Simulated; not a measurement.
PBE against PBE0 for ZrBr3, multiplicity 2. Each level is taken at its own relaxed geometries (where no basis is named, def2-TZVP with def2 ECPs; DFT functionals carry a dispersion term only where D3 is named).

The structure compared is the lowest at PBE0 among those that both levels reach and that pass the checks made (modes over 15 cm⁻¹, clear bonding, no singlet with degenerate open orbitals and, where defined, T1 under 0.022 for singlets or 0.03 for open shells and <S²> within 0.1 of the pure value). Its geometry at PBE0:

```xyz
4

Zr    -0.0005     0.0004     0.0012
Br    -1.9465    -1.4951    -0.3510
Br    -0.0953     2.3583    -0.7592
Br     2.0423    -0.8635     1.1091
```
Charge 0, spin multiplicity 2.

```csv
quantity,PBE,PBE0,PBE − PBE0
mean Br–Zr bond (Å),2.488,2.479,+0.008
highest mode (cm⁻¹),312,320,-8
harmonic zero-point energy (kcal/mol),1.42,1.46,-0.04
```

The ab initio and DFT runs are unrestricted. Only some starts were tried; other isomers or loose complexes may lie lower. Modes are matched by rank, not by symmetry. 

PBE0 is itself an approximate functional, so these are differences between two approximations. Differences are taken before rounding.
Like structures have the same bonds, angles within 12° and torsions within 30°; open shells and d-metal species must also agree within 0.045 Å and 12 % in the top mode, and such a diatomic may not be both longer by over 0.015 Å and stiffer by over 3 % at one level, to screen out the grossest mismatches of electronic state.
Spin–orbit coupling is left out, which matters for heavy atoms. The multiplicity was held at 2; other spin states were not compared, and one may lie lower.
Bonds are judged by distance (1.2 times the sum of covalent radii, 1.32 for bridging hydrogen, 1.5 where pieces are held stiffly; atoms across a flat four-ring of two O, N, S or halogen bridges, and doubly bridged s-block atoms, are not joined).
